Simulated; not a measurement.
All-electron atom: the berkelium ion Bk4+ in [Rn] 5f5.5 7p1.5 (fractional occupations, a model configuration).

All-electron calculation, Dirac Kohn-Sham, PBE, spin-unpolarised, spherical densities, point nucleus; open shells are shared between the two j in proportion to 2j + 1. Program: a radial shooting solver on a logarithmic mesh with Libxc functionals.

Energy parts (eV):
part                       energy
total                  -876877.01
kinetic                1112209.41
electron-nucleus      -2293536.04
Hartree                 318782.76
exchange-correlation    -14333.14

Orbitals (lengths in bohr, moments of r in powers of bohr; <r^-3> diverges for s and p1/2):
orbital     occ.  eigenvalue (eV)  <r^-3>      <r^2>
1s1/2          2        -132070.6       -  0.0002239
2s1/2          2        -25221.46       -   0.003271
2p1/2          2        -24350.62       -   0.002228
2p3/2          4        -19348.35   42900   0.003388
3s1/2          2        -6519.033       -    0.02122
3p1/2          2        -6125.496       -    0.01897
3p3/2          4        -4956.695   10890    0.02503
3d3/2          4        -4351.517    1949    0.01865
3d5/2          6        -4122.248    1451    0.02025
4s1/2          2        -1756.805       -    0.09728
4p1/2          2        -1577.204       -    0.09646
4p3/2          4        -1264.284    2961     0.1228
4d3/2          4        -984.0637   503.1     0.1204
4d5/2          6        -927.7124   363.9     0.1285
4f5/2          6        -558.7632   92.87     0.1185
4f7/2          8        -543.4237   86.28     0.1223
5s1/2          2        -445.6932       -     0.4030
5p1/2          2        -373.2139       -     0.4323
5p3/2          4        -294.0083   747.6     0.5483
5d3/2          4        -188.3805   108.7     0.6660
5d5/2          6        -176.4247   77.51     0.7123
6s1/2          2        -108.0049       -      1.799
6p1/2          2         -85.0033       -      2.143
6p3/2          4         -69.7066   141.2      2.775
5f5/2    2.35714         -60.6289   11.61      1.303
5f7/2    3.14286         -58.7892   10.62      1.355
7p1/2        0.5         -30.7100       -      10.20
7p3/2          1         -27.4383   31.70      12.43

The highest occupied level is 7p3/2 at -27.438 eV. Summed over all electrons, <r^2> = 58.87 bohr^2, which gives a Langevin (diamagnetic) susceptibility term of -46.6 x 10^-6 cm^3/mol. The density falls to 0.001 e/bohr^3 at r = 4.46 bohr.

The run behind this took 0.26 s on one thread (processor not recorded).
